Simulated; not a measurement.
Computed with an electronic-structure code on PBE0-D4/def2-TZVP structures; ΔE is electronic, products minus reactants. CBS: MP2 limit from def2 TZ/QZ plus the TZ coupled-cluster correction, frozen cores. Functionals use def2-TZVPP. B3LYP here is the variant with VWN-RPA as its local correlation; programs differ in this. For Ge outer-core shells are correlated without core-valence functions, which leaves a few kJ/mol of doubt a bond. Scalar relativity is left out up to krypton. One conformer a species, not always the lowest.

`C[C](=N)[GeH2][OH]` + `N[SiH](O)Cl` → `[OH][GeH2][NH][SiH](O)Cl` + `CC=N`  (ligand exchange at a Ge–C bond)

```csv
level,ΔE (kcal/mol),difference from CCSD(T)/CBS
PBE-D4,-9.2,1.9
r2SCAN-D4,-10.4,0.7
PBE0-D4,-10.4,0.7
B3LYP-D4,-11.0,0.1
ωB97X-V,-11.5,-0.4
ωB97M-V,-11.2,-0.1
B2PLYP,-11.0,0.1
PBE,-8.6,2.5
r2SCAN,-10.2,0.9
PBE0,-9.8,1.3
B3LYP,-10.1,1.0
HF/def2-TZVPP,-13.4,-2.3
MP2/def2-TZVPP,-11.8,-0.7
SCS-MP2/def2-TZVPP,-12.1,-1.0
CCSD/def2-TZVPP,-12.0,-0.9
CCSD(T)/def2-TZVPP,-11.8,-0.7
HF/def2-QZVPP,-13.5,-2.4
MP2/def2-QZVPP,-11.3,-0.2
SCS-MP2/def2-QZVPP,-11.7,-0.6
HF/CBS(def2),-13.5,-2.4
MP2/CBS(def2),-11.0,0.1
CCSD/CBS(def2),-11.2,-0.1
CCSD(T)/CBS,-11.1,0
```

Largest T1 diagnostic among the species: 0.012.

In def2-TZVPP, CCSD(T) changes the Hartree–Fock value by +1.5 kcal/mol (the triples alone add +0.2 kcal/mol) and MP2 changes it by +1.6 kcal/mol. The D4 term adds −1.0 kcal/mol with B3LYP and −0.6 kcal/mol with PBE0; it sums over pairs of atoms, weighted by their polarisabilities, and B3LYP, whose exchange is more repulsive, gets the larger term. From PBE to PBE0 (25 % exact exchange), in def2-TZVPP and without D4, ΔE moves by −1.3 kcal/mol.

CCSD(T)/CBS has its own doubt, a few kJ/mol and more with outer-core shells, so smaller differences from it don't rank the levels.

Wall-clock times of runs on species here (8 to 12 atoms): PBE-D4/def2-TZVPP single point (4 runs), 1.1 to 3.2 s each on 2 to 4 threads, plus one NVIDIA H100 GPU for one of the runs; PBE0-D4/def2-TZVP vibrational analysis (2 runs), 29 s to 2.2 min each on 2 threads. They ran on AMD EPYC 7R13 or Arm Neoverse V1 (where recorded). Some hosts and some GPUs were shared, and the program was a development build.
